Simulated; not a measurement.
Po55+, 29 electrons, occupied as [Ar] 3d10 4s1.

All-electron calculation, scalar-relativistic Kohn-Sham, SCAN, spin-polarised, spherical densities, finite nucleus; open shells are filled with parallel spins first (spin-orbit coupling, left out, can overturn this in heavy ions); meta-GGA in the generalised Kohn-Sham scheme; Fermi nuclear charge, rms radius 5.5628 fm. Program: a radial shooting solver on a logarithmic mesh with Libxc functionals.

Energy parts (Ry):
part                       energy
total                 -39558.7497
kinetic                45575.6720
electron-nucleus      -91205.3853
Hartree                 6636.7423
exchange-correlation    -565.7787

Orbitals (lengths in bohr, moments of r in powers of bohr; r(max) is where P^2 peaks):
orbital,occ.,eigenvalue (Ry),r(max)
1s up,1,-7093.947,0.009478
1s down,1,-7093.786,0.009478
2s up,1,-1470.639,0.05515
2s down,1,-1470.547,0.05515
2p up,3,-1288.837,0.04614
2p down,3,-1288.729,0.04615
3s up,1,-520.2309,0.1541
3s down,1,-520.1348,0.1542
3p up,3,-467.6474,0.1543
3p down,3,-467.5170,0.1543
3d up,5,-417.8521,0.1252
3d down,5,-417.6892,0.1252
4s up,1,-257.9785,0.3231

The highest occupied level is 4s up at -3510.0 eV. Spin moment in Bohr magnetons: 1.

Empty levels of this run are not shown, since the potential may be unsettled where no density lies.

The calculation behind this took 1.8 s of wall time on one thread (processor not recorded).
